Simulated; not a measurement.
Reactions of H7InN2OSi, SMILES `[NH2][In]([NH2])[O][SiH3]`.

Calculated with an electronic-structure code (gas phase, PBE0-D4/def2-TZVP geometries, no zero-point term in ΔE). CCSD(T)/CBS is the MP2 limit (def2-TZVPP, def2-QZVPP) plus CCSD(T) − MP2 in def2-TZVPP, frozen cores. This one scheme is used for every species. def2 core potentials past Kr. For In outer-core shells are correlated without core-valence functions, which leaves a few kJ/mol of doubt a bond. Each species was taken in one conformer, which may not be the lowest.

Problem. Order these by ΔE at CCSD(T)/CBS, lowest first. (An estimate is asked.)
A. `[NH2][In]([NH2])[O][SiH3]` + HCl → `[NH2][In]([NH2])[Cl]` + `O[SiH3]`
B. `[NH2][In]([NH2])[O][SiH3]` + H₂S → `[NH2][In]([SH])[O][SiH3]` + NH₃
C. `[NH2][In]([NH2])[O][SiH3]` + `N[SiH](O)O` → `O[SiH](O)N[SiH3]` + `[NH2][In]([NH2])[OH]`
D. `[NH2][In]([NH2])[O][SiH3]` + `O[SiH2][SiH2]O` → `O[SiH2][SiH2]O[SiH3]` + `[NH2][In]([NH2])[OH]`
E. `[NH2][In]([NH2])[O][SiH3]` + H₂O → `[NH2][In]([OH])[O][SiH3]` + NH₃
F. `[NH2][In]([NH2])[O][SiH3]` + `[SiH3]SCS` → `[SiH3][SiH2]SCS` + `[NH2][In]([NH2])[OH]`
G. `[NH2][In]([NH2])[O][SiH3]` + H₂ → `[NH2][InH][NH2]` + `O[SiH3]`

Solution. B (-82.5 kJ/mol), A (-68.4 kJ/mol), E (-16.4 kJ/mol), D (+8.0 kJ/mol), G (+34.0 kJ/mol), C (+53.1 kJ/mol), F (+104.9 kJ/mol).

Largest T1 diagnostic: 0.016, for `[NH2][In]([OH])[O][SiH3]`.

Wall times of runs on species here (2 to 13 atoms): PBE0-D4/def2-TZVPP single point (18 runs), 0.05 to 15 s each; PBE0-D4/def2-TZVP vibrational analysis (16 runs), 0.15 s to 7.2 min each. They ran on 2 to 4 threads of various AMD EPYC, Arm Neoverse and Intel Xeon processors (where recorded). Some hosts were shared, and the program was a development build.
